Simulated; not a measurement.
All-electron atom: Ts in [Rn] 5f14 6d10 7s2 7p4 7d1 (a chosen configuration; the ground configuration is not known).

Calculated with a radial shooting solver on a logarithmic mesh with Libxc functionals: scalar-relativistic Kohn-Sham, BLYP, spin-polarised, spherical densities, point nucleus; open shells are filled with parallel spins first (spin-orbit coupling, left out, can overturn this in heavy ions).

Energy parts (eV):
total: -1447287.17
kinetic: 2073849.43
electron-nucleus: -4003207.78
Hartree: 502478.14
exchange-correlation: -20406.96

Orbitals (lengths in bohr, moments of r in powers of bohr; r(max) is where P^2 peaks):
| orbital | occ. | eigenvalue (eV) | <r> | r(max) |
|---|---|---|---|---|
| 1s up | 1 | -220283.4 | 0.008819 | 0.004490 |
| 1s down | 1 | -220283.4 | 0.008819 | 0.004490 |
| 2s up | 1 | -45975.00 | 0.03726 | 0.03082 |
| 2s down | 1 | -45974.99 | 0.03726 | 0.03082 |
| 2p up | 3 | -32812.83 | 0.03921 | 0.02997 |
| 2p down | 3 | -32812.81 | 0.03921 | 0.02997 |
| 3s up | 1 | -12454.11 | 0.09828 | 0.09057 |
| 3s down | 1 | -12454.10 | 0.09828 | 0.09057 |
| 3p up | 3 | -8976.929 | 0.1105 | 0.1018 |
| 3p down | 3 | -8976.914 | 0.1105 | 0.1018 |
| 3d up | 5 | -7162.137 | 0.1026 | 0.08484 |
| 3d down | 5 | -7162.123 | 0.1026 | 0.08484 |
| 4s up | 1 | -3652.456 | 0.2099 | 0.2016 |
| 4s down | 1 | -3652.436 | 0.2099 | 0.2016 |
| 4p up | 3 | -2534.849 | 0.2417 | 0.2319 |
| 4p down | 3 | -2534.828 | 0.2417 | 0.2319 |
| 4d up | 5 | -1846.124 | 0.2500 | 0.2352 |
| 4d down | 5 | -1846.103 | 0.2500 | 0.2352 |
| 4f up | 7 | -1231.264 | 0.2362 | 0.1973 |
| 4f down | 7 | -1231.244 | 0.2362 | 0.1973 |
| 5s up | 1 | -1004.330 | 0.4110 | 0.4000 |
| 5s down | 1 | -1004.291 | 0.4110 | 0.4000 |
| 5p up | 3 | -629.2644 | 0.4854 | 0.4685 |
| 5p down | 3 | -629.2289 | 0.4854 | 0.4685 |
| 5d up | 5 | -373.8123 | 0.5442 | 0.5138 |
| 5d down | 5 | -373.7695 | 0.5441 | 0.5138 |
| 5f up | 7 | -143.5262 | 0.6255 | 0.5557 |
| 5f down | 7 | -143.4686 | 0.6255 | 0.5556 |
| 6s up | 1 | -213.9834 | 0.8147 | 0.7769 |
| 6s down | 1 | -213.8866 | 0.8147 | 0.7769 |
| 6p up | 3 | -106.6864 | 1.025 | 0.9541 |
| 6p down | 3 | -106.5928 | 1.025 | 0.9542 |
| 6d up | 5 | -34.8942 | 1.351 | 1.181 |
| 6d down | 5 | -34.6467 | 1.344 | 1.180 |
| 7s up | 1 | -29.1754 | 1.842 | 1.658 |
| 7s down | 1 | -28.4837 | 1.829 | 1.650 |
| 7p up | 3 | -9.5048 | 2.721 | 2.330 |
| 7p down | 1 | -8.4924 | 2.748 | 2.322 |
| 7d up | 1 | -0.6076 | 7.425 | 5.119 |

The highest occupied level is 7d up at -0.608 eV. Spin moment in Bohr magnetons: 3.

Timing: the run behind this needed 0.77 s of wall time on one thread (processor not recorded).
